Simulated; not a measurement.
Someone proposes this structure and relaxes it. PH4, start shape: seesaw.

```xyz
5

P     -0.1397    -0.2419     0.0000
H     -0.1397    -0.2419     1.3968
H     -0.1397    -0.2419    -1.3968
H      1.2572    -0.2419     0.0000
H     -0.8381     0.9678     0.0000
```
Charge 0, spin multiplicity 2.

The numbers are results of frozen-core MP2/6-31G, unrestricted, not measurements.

After 7 energy evaluations the energy has fallen by 18.3 kcal/mol and the intended bonds are there, in a shape that is four-coordinate with largest angles of 171° and 99°. The end point (C2v): first-order saddle, 651i cm⁻¹. The lowest imaginary mode moves mainly H2, H3. The symmetry of the start probably held the run here.
Displaced along the imaginary mode, the structure relaxes by a further 11.6 kcal/mol and now it ends as separated H3P + H (closest contact H3···H5 3.8 Å), SMILES P.[H]. No longer counted as bonds: P1–H3 (1.61 → 4.08 Å). The end point (Cs): shallow minimum of a very loose contact (lowest mode 30 cm⁻¹).

Final geometry:
```xyz
5

P     -0.2306    -0.3993     0.6506
H      0.0327     0.0567     1.9964
H     -0.1763    -0.3054    -3.4281
H      1.1167    -0.2127     0.1626
H     -0.7426     0.8608     0.1626
```

At the end point <S²> of the reference = 0.75. At the end point: Which piece holds the spin is not read from the run. At the end point: Distances between the pieces and their soft modes are only loosely converged. Bonds are judged by distance (1.2 times the sum of covalent radii, 1.32 for bridging hydrogen, 1.5 where pieces are held stiffly; atoms across a flat four-ring of two O, N, S or halogen bridges, and doubly bridged s-block atoms, are not joined).
